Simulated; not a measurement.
Isolated molecules relaxed with PBE0-D4/def2-TZVP; ΔE leaves out vibrations. CCSD(T)/CBS adds triple-zeta CCSD(T) − MP2 to the extrapolated MP2 energy (def2 sets, frozen cores). This one scheme is used for every species. One conformer a species, not always the lowest.

Consider the redistribution: `B[SiH2]O` + `CO[SiH2]S` → `O[SiH2]O[SiH2]S` + `BC`.

`B[SiH2]O`:

```xyz
8

B    -0.442    0.759   -1.064
Si   -0.168   -0.488    0.481
O     1.401   -0.833    0.876
H     0.426    1.430   -1.545
H    -1.542    0.891   -1.518
H    -0.803   -1.809    0.233
H    -0.890    0.150    1.630
H     2.017   -0.100    0.907
```

`CO[SiH2]S`:

Z-matrix (Å, degrees):
```
C
O 1 1.410
H 1 1.091 2 108.1
H 1 1.096 2 111.7 3 119.3
H 1 1.095 2 111.3 3 -119.1
Si 2 1.639 1 122.6 3 -170.3
S 6 2.120 2 109.8 1 171.1
H 6 1.488 2 108.6 1 49.0
H 6 1.485 2 111.9 1 -72.6
H 7 1.344 6 94.3 2 -69.2
```

`O[SiH2]O[SiH2]S`:

Z-matrix (Å, degrees):
```
Si
O 1 1.643
O 1 1.636 2 111.6
H 1 1.475 2 108.1 3 116.7
H 1 1.485 2 107.5 3 -122.1
Si 2 1.629 1 139.3 3 52.1
H 3 0.961 1 116.3 2 -59.0
S 6 2.143 2 112.1 1 -28.4
H 6 1.481 2 110.8 1 87.3
H 6 1.479 2 108.0 1 -149.7
H 8 1.344 6 94.4 2 -73.1
```

`BC`:

Cartesian coordinates in Å:
```
B 0.669 -0.151 0.550
C -0.483 0.190 -0.426
H 1.705 -0.600 0.148
H 0.526 -0.037 1.735
H -0.173 0.433 -1.444
H -1.042 -0.760 -0.503
H -1.201 0.926 -0.060
```

```
          species  HF/CBS(def2) energy (Eh)
       `B[SiH2]O`                -391.46832
      `CO[SiH2]S`                -802.85551
`O[SiH2]O[SiH2]S`               -1128.95546
             `BC`                 -65.47172
```

Question: Work out ΔE.

Answer: ΔE = (-1128.95546) + (-65.47172) − (-391.46832) − (-802.85551) = -0.10335 Eh = -2.81 eV. CCSD(T)/CBS gives -2.80 eV.

Question: What do rigid-rotor, harmonic-oscillator terms from PBE0-D4/def2-TZVP frequencies (298.15 K, 1 bar) make of the CCSD(T)/CBS value? (An estimate is asked.)

Answer: the program gave: ΔZPE = +0.01 eV, ΔH = -2.79 eV, ΔS = -16 J/(mol·K), ΔG = -2.74 eV. Modes under 50 cm⁻¹ make the entropy rough.

Largest T1 diagnostic among the species: 0.012.

At CCSD(T), def2-SVP lies +0.19 eV from the extrapolated value and def2-TZVPP +0.04 eV. Leaving LDA and LC-ωPBE aside and taking each functional with its dispersion term where it has one, the values, not all of them listed here, spread over 0.29 eV, from BHLYP-D4 to revPBE-D4. LDA lies −0.13 eV from PBE without D4.

Wall times of runs on species here (7 to 11 atoms): revPBE-D4/def2-TZVPP single point (4 runs), 1.2 to 3.5 s each on 2 to 4 threads; CCSD(T)/def2-SVP single point (4 runs), 0.81 to 6.5 s each on 2 to 4 threads; LC-wPBE/def2-TZVPP single point (4 runs), 1.5 to 4.1 s each on 2 to 4 threads; BHLYP-D4/def2-TZVPP single point (4 runs), 1.4 to 5.5 s each on 2 to 4 threads; CCSD(T)/def2-TZVPP single point (4 runs), 2 s to 2.2 min each on 2 to 4 threads, plus one NVIDIA H100 GPU for one of the runs; PBE0-D4/def2-TZVP vibrational analysis (4 runs), 38 s to 5.7 min each on 2 to 4 threads, plus one NVIDIA H100 GPU for one of the runs. They ran on various AMD EPYC, Arm Neoverse and Intel Xeon processors (where recorded). Some hosts and some GPUs were shared, and the program was a development build.
